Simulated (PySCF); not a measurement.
Trends in electronic spectra. Method used: TDDFT wB97X-D/def2-SVPD, vertical, gas phase, core orbitals frozen in the response (PySCF 2.14.0, density-fitted response routines). Geometries: GFN2-xTB; one conformer of each isolated species. Triplets are in the Tamm–Dancoff approximation. Ions are computed without counter-ions or solvent.

Question: Rank by computed LUMO energy, lowest first.
A. `N#Cc1cc(Cl)on1`
B. `N#Cc1nc(Cl)co1`
C. `[SiH3]Cl`
D. `C#[NH+]`

Answer: D (-6.20 eV), B (-0.59 eV), A (-0.38 eV), C (1.63 eV).

```csv
SMILES,LUMO (eV),α (au),S1 (eV),gap (eV),f (S1),T1 (eV),S1 mainly
C#[NH+],-6.20,12.9,8.53,15.46,0.000,6.97,H-1/H→L/L+1 (≥87%)
N#Cc1nc(Cl)co1,-0.59,74.3,5.26,9.13,0.261,3.49,H→L (96%)
N#Cc1cc(Cl)on1,-0.38,73.0,5.88,9.92,0.132,3.93,H→L (91%)
[SiH3]Cl,1.63,40.6,7.75,12.60,0.010,7.42,H-1/H→L (≥93%)
```

H and L stand for HOMO and LUMO. A slash joins orbitals within 0.01 eV of each other, whose weights are summed (≥ marks a lower bound).

Run times: 4 timed runs behind this (TDDFT wB97X-D/def2-SVPD; inputs of 4 to 9 atoms) needed 1.5 to 52 s of wall time each, on one thread (processor not recorded).
